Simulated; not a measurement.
Exchange energies: the exact (Fock) value of the Kohn-Sham orbitals and density-functional approximations, in hartree. Species: Rf2+ [Rn] 5f14 7s2; Ne [Ne]; Ne [Ne]; Ba2+ [Xe]. Calculated with a radial shooting solver on a logarithmic mesh with Libxc functionals: non-relativistic Kohn-Sham, r2SCAN, spin-polarised, spherical densities, point nucleus; meta-GGA in the generalised Kohn-Sham scheme. Every spin shell is full or empty, so the densities are truly spherical. Functionals are evaluated on that one density, not self-consistently.

| functional | Rf2+ | Ne | Ne | Ba2+ |
|---|---|---|---|---|
| exact | -527.523 | -12.0746 | -12.0746 | -188.876 |
| LDA | -509.81 | -11.016 | -11.016 | -180.04 |
| PBE | -525.88 | -12.049 | -12.049 | -188.03 |
| PBEsol | -519.10 | -11.647 | -11.647 | -184.70 |
| revPBE | -526.24 | -12.118 | -12.118 | -188.27 |
| RPBE | -526.38 | -12.141 | -12.141 | -188.36 |
| WC | -524.68 | -11.892 | -11.892 | -187.28 |
| AM05 | -510.62 | -11.180 | -11.180 | -180.61 |
| B86b | -527.49 | -12.133 | -12.133 | -188.80 |
| revTPSS | -522.94 | -12.093 | -12.093 | -187.08 |
| MS2 | -524.02 | -12.146 | -12.146 | -187.69 |
| Tao-Mo | -523.26 | -12.134 | -12.134 | -187.28 |

Cost: 4 timed runs behind this took 0.11 to 0.37 s of wall time each, on one thread (processor not recorded).
